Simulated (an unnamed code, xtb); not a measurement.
**Isomers of C6H9O+ in order of energy**

5 gas-phase structures of C6H9O+, from a drawn sample of its isomers (lower ones may exist). Each was relaxed with GFN2-xTB; where two conformers were screened, the lower at r2SCAN-D4/def2-SVP//GFN2-xTB is listed:

A. `COC1=C[CH+]CC1`, a singlet
B. a singlet given by its coordinates
C. `CC1=COCC[CH+]1`, a singlet
D. `COC1=CCC[CH+]1`, a singlet
E. `[O+]#CCC1CCC1`, a singlet

B (Å):

```xyz
16

C    -1.1690    0.0652    0.6537
C     0.3470   -0.0422    0.9404
C     1.0745    0.0365   -0.3376
C     1.4715   -1.2110   -0.9946
C     1.3182    1.2772   -0.9037
C     1.9157    1.5067   -2.0802
O     2.4185    1.7482   -3.0627
H    -1.5010   -0.7469    0.0131
H    -1.4152    1.0112    0.1797
H    -1.7032    0.0011    1.5967
H     0.5371   -0.9939    1.4362
H     0.6210    0.7778    1.6057
H     0.6441   -1.9238   -0.9799
H     1.8313   -1.0807   -2.0116
H     2.2592   -1.6866   -0.4012
H     1.0180    2.1801   -0.3766
```

Close contacts (Å): C1–C2 1.55, C2–C3 1.47, C3–C4 1.46, C3–C5 1.39, C5–C6 1.34, C6–O7 1.13, C1–H8 1.09, C1–H9 1.09, C1–H10 1.09, C2–H11 1.09, C2–H12 1.09, C4–H13 1.09, C4–H14 1.09, C4–H15 1.09, C5–H16 1.09.

Task: Estimate their order in r2SCAN-D4/def2-SVP//GFN2-xTB energy at these geometries, lowest first.

Result: Calculated order at r2SCAN-D4/def2-SVP//GFN2-xTB: A (0.0), C (8.1), B (8.8), D (22.7), E (31.6) kcal/mol. Less than 1 kcal/mol parts C and B, so the order within that pair means little.

Energies above the lowest of each column, in kcal/mol; the last columns are at r2SCAN-D4/def2-SVP geometries and were run for some of them only (a dash: not run or not comparable):

```tsv
structure	GFN2-xTB	HF/STO-3G	r2SCAN-D4/def2-SVP//GFN2-xTB	r2SCAN-D4/def2-SVP	CCSD(T)/def2-SVP + ΔMP2/def2-TZVPP
A	0.0	0.0	0.0	0.0	0.0
C	9.8	9.1	8.1	7.6	6.5
B	18.4	33.4	8.8	8.4	6.3
D	19.6	36.5	22.7	–	–
E	29.0	36.1	31.6	–	–
```

Every level run on A puts it lowest or level with the lowest. CCSD(T)/def2-SVP + ΔMP2/def2-TZVPP orders those it was run on as A (0.0), B (6.3), C (6.5) kcal/mol. Less than 1 kcal/mol parts B and C, so the order within that pair means little. Flexible structures stand in one conformer each, not always the lowest. Frequencies (GFN2-xTB) were run for A, B, C alone. ΔMP2 is the change of the MP2 energy from the smaller to the larger basis.

Over these structures GFN2-xTB departs from r2SCAN-D4/def2-SVP//GFN2-xTB by 3.6 kcal/mol on average once a common shift is removed. The r2SCAN-D4/def2-SVP//GFN2-xTB energy: about 1.9 s on a shared host (unnamed code, xtb 6.7.1).

Hardware used for the timed runs behind this: 4 threads of Arm Neoverse V1. The machines were shared with other jobs. The unnamed code was a development build.
